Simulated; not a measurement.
Input (r2SCAN/def2-TZVPD):

Input:
```yaml
crystal:
  periodic: [false, false, false]
  atoms:
    - {symbol: W, position_ang: [-0.00000000, -0.00000000, -0.20658329]}
    - {symbol: F, position_ang: [0.00000000, 0.00000000, 1.69857375]}
basis:
  gaussian:
    orbitals: def2-TZVPD
hamiltonian:
  xc: {name: r2SCAN}
total_charge: -1
magnetization: {spin_polarized: true, initial_magnetization: 4}
```

Output:

```
Functional definition: r2SCAN
integrals: 0.02 GiB planned
543 factors; their error is unknown
mean field: 0.26 GiB planned
mean field evaluation 1: about -4515.7522 eV, gradient 8.4e1 eV
mean field evaluation 2: about -4448.1983 eV, gradient 1.5e2 eV
mean field evaluation 4: about -4509.1450 eV, gradient 5.6e1 eV
mean field evaluation 8: about -4542.5253 eV, gradient 6.9e-1 eV
mean field evaluation 16: about -4542.5314 eV, gradient 2.3e-3 eV
mean field evaluation 32: about -4541.7256 eV, gradient 7.4e-1 eV
mean field -4542.53136511 eV, -166.9349486293 hartree, gradient 2.0e-5 eV, S^2 6.176101; 8 other end points of the search recorded, 0 dependent functions left out
reference -4542.53139493 eV, -166.9349497254 hartree; 14, 10 occupied and 69, 73 virtual orbitals, 543 factors
Total energy: -4542.53139493 eV, -166.9349497254 hartree
```

This state (charge -1, quintet) is run at the relaxed geometry of the species with charge 0 and multiplicity 6.

The determinant is spin-contaminated: <S^2> is 6.18 against 6.00 for a pure state.
